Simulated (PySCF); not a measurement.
Ligands exchanged one at a time, Sn OCH3-C2H5. Gas-phase values, no solvent. One relaxed conformer stands for each flexible species; it need not be the lowest. Strings in code marks are SMILES.

Method: PBE-D3(BJ)/def2-TZVP // PBE0-D4/def2-SVP in PySCF. 

```
species                                                            S1 oscillator strength   LUMO (eV)   HOMO (eV)
-----------------------------------------------------------------  ----------------------  ----------  ----------
0 of 4 OCH3 replaced by C2H5 (`C[O][Sn]([O]C)([O]C)[O]C`)                           0.000  (withheld)       -6.34
1 of 4 OCH3 replaced by C2H5 (`[CH2](C)[Sn]([O]C)([O]C)[O]C`)                       0.005       -1.75       -5.92
2 of 4 OCH3 replaced by C2H5 (`C[CH2][Sn]([O]C)([CH2]C)[O]C`)                       0.014       -1.01       -5.64
4 of 4 OCH3 replaced by C2H5 (`C[CH2][Sn]([CH2]C)([CH2]C)[CH2]C`)              (withheld)       -0.21  (withheld)
```

Question: Fill in the missing entries.

Answer: 
- 0 of 4 OCH3 replaced by C2H5 (`C[O][Sn]([O]C)([O]C)[O]C`), LUMO (eV): -2.65
- 4 of 4 OCH3 replaced by C2H5 (`C[CH2][Sn]([CH2]C)([CH2]C)[CH2]C`), S1 oscillator strength: 0.018
- 4 of 4 OCH3 replaced by C2H5 (`C[CH2][Sn]([CH2]C)([CH2]C)[CH2]C`), HOMO (eV): -5.87
